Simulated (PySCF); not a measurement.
States of one metal complex from SC-NEVPT2 in the d shell, PySCF, above the ground state:

```csv
2S+1,degeneracy,energy / cm⁻¹,f (electric dipole)
3,3,0,–
1,3,8930,–
1,2,9132,–
3,3,13791,0
1,1,19505,–
3,3,22070,0
1,3,24682,–
1,3,27334,–
3,1,28937,0
1,2,40748,–
1,1,53162,–
```

Which of these complexes, all computed at model or optimised geometries, gave the data?
A. TiBr2 (d2, linear)
B. [Ti(H2O)5]2+ (d2, square pyramidal)
C. [V(SH)4]- (d2, tetrahedral)
D. [Ti(NCH)6]2+ (d2, octahedral)

D. [Ti(NCH)6]2+ (d2, octahedral) has 3T1g, then 1T2g at 8930, 1Eg at 9132 cm⁻¹ (NEVPT2). The others: TiBr2 (d2, linear) has 3Δg, then 3Φg at 3978, 3Σg- at 4093 cm⁻¹ (NEVPT2); [V(SH)4]- (d2, tetrahedral) has 3B (from 3A2), then 3E (from 3T2) at 8121, 3B (from 3T2) at 8992 cm⁻¹ (NEVPT2); [Ti(H2O)5]2+ (d2, square pyramidal) has 3B2, then 3B1 at 1154, 3A2 at 3640 cm⁻¹ (NEVPT2).

On [Ti(NCH)6]2+: The geometry is a model, and the complex may not exist in this form. The ground state is orbitally degenerate in this regular structure, which would distort (Jahn–Teller). NEVPT2 lifts 3T2g from 11223 to 13791 cm⁻¹; on the d shell alone it tends to overshoot states that fill the eg-type orbitals.

Time and hardware: 4 timed runs behind this (inputs of 3 to 19 atoms) took 9.9 to 23 s of wall time each, on one thread of various Arm Neoverse and Intel Xeon processors. The hosts were shared with other jobs.
